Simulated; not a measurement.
The numbers below are computed, except where a source is named.
Fl, 114 electrons, occupied as [Rn] 5f14 6d10 7s2 7p2 (a chosen configuration; the ground configuration is not known).

Code: a radial shooting solver on a logarithmic mesh with Libxc functionals. Model: scalar-relativistic Kohn-Sham, PW91, spin-polarised, spherical densities, finite nucleus; open shells are filled with parallel spins first (spin-orbit coupling, left out, can overturn this in heavy ions); Fermi nuclear charge, rms radius 6.1 fm (estimated from 0.836 A^(1/3) + 0.57 fm).

Energy parts (eV):
total: -1339724.91
kinetic: 1802233.22
electron-nucleus: -3596282.32
Hartree: 473632.23
exchange-correlation: -19308.04

Orbitals (lengths in bohr, moments of r in powers of bohr; r(max) is where P^2 peaks):
\begin{tabular}{lrrrr}
orbital & occ. & eigenvalue (eV) & r(max) & <r^4> \\ \hline
1s up & 1 & -201840.0 & 0.005008 & 5.535e-08 \\
1s down & 1 & -201839.9 & 0.005008 & 5.535e-08 \\
2s up & 1 & -41464.84 & 0.03307 & 6.645e-06 \\
2s down & 1 & -41464.83 & 0.03307 & 6.645e-06 \\
2p up & 3 & -30735.30 & 0.03107 & 8.416e-06 \\
2p down & 3 & -30735.29 & 0.03107 & 8.416e-06 \\
3s up & 1 & -11163.83 & 0.09615 & 0.0002379 \\
3s down & 1 & -11163.83 & 0.09615 & 0.0002379 \\
3p up & 3 & -8309.309 & 0.1054 & 0.0003651 \\
3p down & 3 & -8309.304 & 0.1054 & 0.0003651 \\
3d up & 5 & -6640.839 & 0.08757 & 0.0002971 \\
3d down & 5 & -6640.835 & 0.08757 & 0.0002971 \\
4s up & 1 & -3218.892 & 0.2134 & 0.004427 \\
4s down & 1 & -3218.884 & 0.2134 & 0.004427 \\
4p up & 3 & -2296.176 & 0.2406 & 0.007389 \\
4p down & 3 & -2296.168 & 0.2406 & 0.007389 \\
4d up & 5 & -1662.017 & 0.2436 & 0.009011 \\
4d down & 5 & -1662.009 & 0.2436 & 0.009011 \\
4f up & 7 & -1082.293 & 0.2049 & 0.008092 \\
4f down & 7 & -1082.285 & 0.2049 & 0.008092 \\
5s up & 1 & -851.0270 & 0.4242 & 0.06308 \\
5s down & 1 & -851.0133 & 0.4242 & 0.06308 \\
5p up & 3 & -542.5370 & 0.4888 & 0.1177 \\
5p down & 3 & -542.5244 & 0.4888 & 0.1176 \\
5d up & 5 & -310.0015 & 0.5369 & 0.1993 \\
5d down & 5 & -309.9847 & 0.5369 & 0.1993 \\
6s up & 1 & -162.3884 & 0.8344 & 1.047 \\
6s down & 1 & -162.3516 & 0.8344 & 1.048 \\
5f up & 7 & -98.3963 & 0.5881 & 0.4496 \\
5f down & 7 & -98.3729 & 0.5881 & 0.4495 \\
6p up & 3 & -77.4838 & 1.015 & 2.692 \\
6p down & 3 & -77.4548 & 1.015 & 2.680 \\
6d up & 5 & -17.1940 & 1.295 & 12.98 \\
6d down & 5 & -16.9692 & 1.293 & 12.24 \\
7s up & 1 & -15.7592 & 1.892 & 43.88 \\
7s down & 1 & -15.0406 & 1.875 & 41.74 \\
7p up & 2 & -3.6821 & 2.849 & 371.6 \\
7p down & 0 & -2.5592 & 2.821 & 356.6 \\
\end{tabular}

The highest occupied level is 7p up at -3.682 eV. The density falls to 0.001 e/bohr^3 at r = 4.83 bohr. Spin moment in Bohr magnetons: 2.

Timing: the calculation behind this took 0.33 s of wall time on one thread (processor not recorded).
